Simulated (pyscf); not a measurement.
This saddle point was located with ωB97X-D3(BJ)/def2-SVP in PySCF.

```
C
H 1 1.0926
H 1 1.0926 2 127.18
H 1 1.2313 2 100.48 3 -111.83
O 4 1.2082 1 82.43 2 -114.37
Al 5 1.8197 4 122.27 1 -0.04
H 6 1.5802 5 114.45 4 101.64
H 6 1.5802 7 126.18 5 -153.64
```
Charge 0, spin multiplicity 1.

Surface: singlet, charge 0. Lowest wavenumbers (cm⁻¹): 1631i, 319, 403, 484, 531.

Which two sides does it connect, and which bonds change?

H₃C–O–AlH₂ ⇌ HO–CH₂–AlH₂, a concerted two-bond exchange read from left to right: C–H, Al–O broken and Al–C, H–O formed. At CCSD(T)/def2-TZVPP + ΔMP2(QZVPP) it lies +79.2 kcal/mol from the left side and +47.1 kcal/mol from the right (each side as separated species at their lowest minima found). On the reactant side the descent ends in a point that may be a rotor saddle (no frequency run), 2.1 kcal/mol over the lowest minimum found and 76.6 kcal/mol under the saddle at ωB97X-D3(BJ)/def2-TZVP. What is counted as broken (Al–O) persists as a longer contact in the product, which is a single molecule. HO–CH₂–AlH₂ is closed by a dative Al–O contact. H₃C–O–AlH₂ lies 24.5 kcal/mol over its isomer H₃C–AlH–OH (electronic energy, ωB97M-D3(BJ)/def2-TZVP). HO–CH₂–AlH₂ lies 56.8 kcal/mol over its isomer H₃C–AlH–OH (electronic energy, ωB97M-D3(BJ)/def2-TZVP). One saddle was located; it need not be the lowest between these sides. The CCSD(T) − MP2 part came from the unnamed code, without density fitting, on the same reference.
